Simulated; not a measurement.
Computed with an electronic-structure code on PBE0-D4/def2-TZVP structures; ΔE is electronic, products minus reactants. CCSD(T)/CBS is the MP2 limit (def2-TZVPP, def2-QZVPP) plus CCSD(T) − MP2 in def2-TZVPP, frozen cores. This one scheme is used for every species. Functionals use def2-TZVPP. For Ge outer-core shells are correlated without core-valence functions, which leaves a few kJ/mol of doubt a bond. Scalar relativity is left out up to krypton. One conformer a species, not always the lowest.

Consider the substitution at a C–Ge bond: `C[CH2][Ge][NH2]` + `C#CCO` → `C#CCOCC` + `[NH2][GeH]`.

```json
{"level": "B2PLYP", "ΔE (eV)": "0.47"}
{"level": "revPBE", "ΔE (eV)": "0.50"}
{"level": "CCSD(T)/def2-TZVPP", "ΔE (eV)": "0.50"}
{"level": "HF/def2-QZVPP", "ΔE (eV)": "0.33"}
```

What does CCSD(T)/CBS give? (An estimate is asked.)

The calculation gave: +0.55 eV. The listed levels differ from it by -0.08, -0.05, -0.05, -0.22 eV.

Largest T1 diagnostic among the species: 0.015.

Leaving LDA and LC-ωPBE aside and taking each functional with its dispersion term where it has one, the values, not all of them listed here, spread over 0.15 eV, from B97M-V to PBE-QIDH. LDA lies −0.07 eV from PBE without D4. In def2-TZVPP, CCSD(T) changes the Hartree–Fock value by +0.17 eV (the triples alone add +0.01 eV) and MP2 changes it by +0.25 eV. At CCSD(T), def2-SVP lies −0.28 eV from the extrapolated value and def2-TZVPP −0.05 eV.

CCSD(T)/CBS has its own doubt, a few kJ/mol and more with outer-core shells, so smaller differences from it don't rank the levels.

Wall-clock times of runs on species here (5 to 14 atoms): LC-wPBE/def2-TZVPP single point (2 runs), 1.1 to 1.5 s each on 4 threads; B97M-V/def2-TZVPP single point (4 runs), 2.5 to 9 s each on 2 to 4 threads; PBE0-D4/def2-TZVP relaxation (4 runs), 7 to 39 s each on 2 to 4 threads; PBE0-D4/def2-TZVP vibrational analysis (4 runs), 20 s to 3.2 min each on 2 to 4 threads. They ran on Arm Neoverse V1 or Intel Xeon 6975P-C (where recorded). Some hosts were shared, and the program was a development build.
